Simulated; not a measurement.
Problem. Neutral oganesson, [Rn] 5f14 6d10 7s2 7p6. Calculated with a radial shooting solver on a logarithmic mesh with Libxc functionals: non-relativistic Kohn-Sham, PBE, spin-polarised, spherical densities, point nucleus. Every spin shell is full or empty, so the densities are truly spherical. Functionals are evaluated on that one density, not self-consistently. Rank these orbital-free kinetic functionals by their error against the exact value of the orbitals, and give that value: Thomas-Fermi, von Weizsacker, TF + vW/9, APBEK, Thakkar, Pearson, LKT, DePristo-Kress.

Solution. Exact: 46322.7 hartree. From best to worst, with 100 (|E| - |E exact|)/|E exact| (equal figures are ties): APBEK +0.04, DePristo-Kress -0.21, TF + vW/9 -0.63, Pearson -0.74, Thakkar -0.89, Thomas-Fermi -4.08, LKT +13.75, von Weizsacker -68.94.

The calculation behind this took 0.42 s of wall time on one thread (processor not recorded).
